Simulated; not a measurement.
`[CH3][GeH2][AlH][Cl]` + H₂S → `[CH3][GeH2][SH]` + `[AlH2][Cl]`  (cleavage of the Ge–Al bond)

Isolated molecules relaxed with PBE0-D4/def2-TZVP; ΔE leaves out vibrations. CCSD(T)/CBS is the MP2 limit (def2-TZVPP, def2-QZVPP) plus CCSD(T) − MP2 in def2-TZVPP, frozen cores. This one scheme is used for every species. DFT in def2-TZVPP. B3LYP here is the variant with VWN-RPA as its local correlation; programs differ in this. For Ge outer-core shells are correlated without core-valence functions, which leaves a few kJ/mol of doubt a bond. Scalar relativity is left out up to krypton. One conformer a species, not always the lowest.

| level | ΔE (kJ/mol) |
| --- | --- |
| PBE-D4 | -12.9 |
| B2PLYP | -23.7 |
| PBE | -13.2 |
| r2SCAN | -20.6 |
| PBE0 | -17.2 |
| B3LYP | -20.9 |
| MP2/def2-TZVPP | -27.2 |
| CCSD(T)/def2-TZVPP | -20.4 |

What does CCSD(T)/CBS give? (Best estimate.)

Computed: -20.2 kJ/mol. The listed levels differ from it by 7.3, -3.5, 7.0, -0.4, 3.0, -0.7, -7.0, -0.2 kJ/mol.

Largest T1 diagnostic among the species: 0.011.

From PBE to PBE0 (25 % exact exchange), in def2-TZVPP and without D4, ΔE moves by −4.0 kJ/mol. In def2-TZVPP, CCSD(T) changes the Hartree–Fock value by +15.0 kJ/mol (the triples alone add +0.7 kJ/mol) and MP2 changes it by +8.2 kJ/mol.

CCSD(T)/CBS has its own doubt, a few kJ/mol and more with outer-core shells, so smaller differences from it don't rank the levels.

Wall times of runs on species here (3 to 10 atoms): PBE-D4/def2-TZVPP single point (4 runs), 0.2 to 2.9 s each on 2 to 4 threads; MP2/def2-QZVPP single point, 27 s on 4 threads. They ran on various AMD EPYC, Arm Neoverse and Intel Xeon processors (where recorded). Some hosts were shared, so the times are rough. The program was a development build.
